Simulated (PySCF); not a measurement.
Isomers of C5H6FNS, one GFN2-xTB conformer each. Single-point energies are computed at PBE0/pcSseg-1 (PySCF, gas phase, no added dispersion term), electronic only.

```tsv
SMILES	GFN2-xTB relative energy (kJ/mol)
CCc1sncc1F	0.0
NCc1ccc(F)s1	69.2
```

Conformers: `[CH3:1][CH2:2][c:3]1[s:4][n:5][cH:6][c:7]1[F:8]` with C1–C2–C3–S4 56°; `[NH2:1][CH2:2][c:3]1[cH:4][cH:5][c:6]([F:7])[s:8]1` with H–N1–C2–C3 61° and -58°, N1–C2–C3–C4 94°.

**Question.** What does PBE0/pcSseg-1 give for the same structures?

**Answer.** 
| SMILES | PBE0/pcSseg-1 E (Eh) | PBE0/pcSseg-1 (kJ/mol) | GFN2-xTB (kJ/mol) | point group |
| --- | --- | --- | --- | --- |
| CCc1sncc1F | -746.32341 | 0.0 | 0.0 | C1 |
| NCc1ccc(F)s1 | -746.31653 | 18.1 | 69.2 | C1 |

Both levels put the same isomer lowest. As drawn, the higher has an N–H bond, which the lower lacks.

**Question.** Which frontier levels, dipoles and rotational constants go with these structures?

**Answer.** 
| SMILES | HOMO (eV, PBE0/pcSseg-1) | LUMO (eV) | dipole (D) | A, B, C (MHz) |
| --- | --- | --- | --- | --- |
| CCc1sncc1F | -7.45 | -1.04 | 2.18 | 2298, 1757, 1053 |
| NCc1ccc(F)s1 | -6.52 | -0.50 | 1.17 | 4092, 1123, 950.9 |

Run times: of two timed runs behind this (PBE0/pcSseg-1 NMR shielding; inputs of 14 atoms), the shorter needed 21 s of wall time and the longer 22 s, on one thread of Arm Neoverse V1 or Intel Xeon Platinum 8488C. The hosts were shared with other jobs.
